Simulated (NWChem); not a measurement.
```
       SMILES        formula       geometry optimised at
-  ----------  -------------  --------------------------
A      F[Si]I  SiIF, singlet               PBE0/def2-SVP
B          BC           CH5B  B3LYP/6-31G* (spherical d)
C    [F][PbH]  PbHF, singlet       PBE0-D3(BJ)/def2-TZVP
D  [Cl][HfH3]         HfH3Cl               PBE0/def2-SVP
```

Question: Rank by lowest singlet excitation energy, lowest first, as NWChem gives it at B3LYP/def2-SVPD, full TDDFT; def2 core potentials past Kr.

Answer: C (2.84 eV), A (3.43 eV), D (4.34 eV), B (5.79 eV)
